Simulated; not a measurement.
Species: Hf III. Configuration: [Xe] 4f14 5d2.

All-electron calculation, Dirac Kohn-Sham, LDA (Slater exchange, Perdew-Wang correlation), spin-unpolarised, spherical densities, finite nucleus; open shells fill j = l - 1/2 first; Fermi nuclear charge, rms radius 5.347 fm. Program: a radial shooting solver on a logarithmic mesh with Libxc functionals.

Energy parts (eV):
part                       energy
total                  -410504.57
kinetic                 458885.35
electron-nucleus      -1021352.68
Hartree                 160131.27
exchange-correlation     -8168.51

Orbitals (lengths in bohr, moments of r in powers of bohr; r(90%) holds 90 % of the orbital's charge):
| orbital | occ. | eigenvalue (eV) | <r> | <r^2> | r(90%) | small-component weight |
|---|---|---|---|---|---|---|
| 1s1/2 | 2 | -65137.36 | 0.01900 | 0.0004959 | 0.0345 | 7.32e-02 |
| 2s1/2 | 2 | -11146.88 | 0.07983 | 0.007593 | 0.125 | 1.65e-02 |
| 2p1/2 | 2 | -10652.78 | 0.06614 | 0.005436 | 0.110 | 1.66e-02 |
| 2p3/2 | 4 | -9462.304 | 0.07387 | 0.006642 | 0.120 | 1.51e-02 |
| 3s1/2 | 2 | -2550.731 | 0.2084 | 0.04978 | 0.306 | 5.40e-03 |
| 3p1/2 | 2 | -2330.608 | 0.1982 | 0.04576 | 0.298 | 5.35e-03 |
| 3p3/2 | 4 | -2075.566 | 0.2126 | 0.05244 | 0.318 | 4.91e-03 |
| 3d3/2 | 4 | -1700.676 | 0.1864 | 0.04083 | 0.290 | 4.80e-03 |
| 3d5/2 | 6 | -1644.997 | 0.1908 | 0.04266 | 0.296 | 4.68e-03 |
| 4s1/2 | 2 | -525.1138 | 0.4684 | 0.2481 | 0.674 | 1.77e-03 |
| 4p1/2 | 2 | -434.8589 | 0.4747 | 0.2569 | 0.692 | 1.68e-03 |
| 4p3/2 | 4 | -376.2651 | 0.5078 | 0.2937 | 0.739 | 1.51e-03 |
| 4d3/2 | 4 | -227.4163 | 0.5287 | 0.3247 | 0.795 | 1.32e-03 |
| 4d5/2 | 6 | -216.6836 | 0.5403 | 0.3390 | 0.812 | 1.27e-03 |
| 5s1/2 | 2 | -81.9504 | 1.136 | 1.452 | 1.64 | 3.73e-04 |
| 5p1/2 | 2 | -56.3002 | 1.264 | 1.817 | 1.86 | 3.00e-04 |
| 5p3/2 | 4 | -48.4428 | 1.374 | 2.145 | 2.02 | 2.55e-04 |
| 4f5/2 | 6 | -32.9166 | 0.6701 | 0.5805 | 1.14 | 8.45e-04 |
| 4f7/2 | 8 | -31.1682 | 0.6828 | 0.6050 | 1.16 | 8.24e-04 |
| 6s1/2 | 0 | -17.6914 | 2.974 | 9.900 | 4.27 | 5.87e-05 |
| 5d3/2 | 2 | -17.2130 | 2.081 | 5.097 | 3.24 | 1.08e-04 |
| 5d5/2 | 0 | -16.6349 | 2.142 | 5.397 | 3.34 | 1.02e-04 |
| 6p1/2 | 0 | -12.7202 | 3.544 | 14.09 | 5.12 | 4.26e-05 |
| 6p3/2 | 0 | -11.7861 | 3.775 | 15.97 | 5.44 | 3.88e-05 |

The highest occupied level is 5d3/2 at -17.213 eV. The configuration is held as typed, so some empty levels lie below it. Summed over all electrons, <r^2> = 40.03 bohr^2, which gives a Langevin (diamagnetic) susceptibility term of -31.7 x 10^-6 cm^3/mol. For comparison, the ionisation energy in NIST's Atomic Spectra Database is 22.55 eV (theoretical). In exact Kohn-Sham theory the highest level is minus the ionisation energy, but local and semilocal functionals leave it too shallow, through self-interaction and a potential that decays too fast; potentials with the right tail come closer. The electron density at the nucleus is 1.204e+06 e/bohr^3.

Run on one thread of a shared host, so times are rough (Arm Neoverse N1): 0.23 s of CPU time, 0.23 s wall, 16 iterations on 2299 mesh points.

Beside tabulated values, note that spin-unpolarised runs miss the spin-polarisation part of the exchange energy of open shells.
